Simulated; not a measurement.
All-electron atom: F IV in [He] 2s2 2p2.

All-electron calculation, scalar-relativistic Kohn-Sham, PBE, spin-polarised, spherical densities, point nucleus; open shells are filled with parallel spins first. Program: a radial shooting solver on a logarithmic mesh with Libxc functionals.

Energy parts (eV):
part                     energy
total                 -2598.694
kinetic                2599.382
electron-nucleus      -5818.182
Hartree                 851.358
exchange-correlation   -231.252

Orbitals (lengths in bohr, moments of r in powers of bohr; <r^-3> diverges for s and p1/2):
orbital  occ.  eigenvalue (eV)     <r>  <r^-3>     <r^4>    <r^2>
1s up       1        -741.8608  0.1763       -  0.004589  0.04194
1s down     1        -739.5763  0.1758       -  0.004524  0.04168
2s up       1         -93.3922  0.8701       -     1.422   0.8957
2s down     1         -87.7530  0.8873       -     1.563   0.9339
2p up       2         -75.0934  0.8189   12.21     1.417   0.8287
2p down     0         -69.1945  0.8433   11.73     1.639   0.8839

The highest occupied level is 2p up at -75.093 eV. Spin moment in Bohr magnetons: 2. Summed over all electrons, <r^2> = 3.571 bohr^2, which gives a Langevin (diamagnetic) susceptibility term of -2.83 x 10^-6 cm^3/mol. The density falls to 0.001 e/bohr^3 at r = 2.25 bohr.

Cost: the calculation behind this needed 0.08 s (wall time) on one thread (processor not recorded).
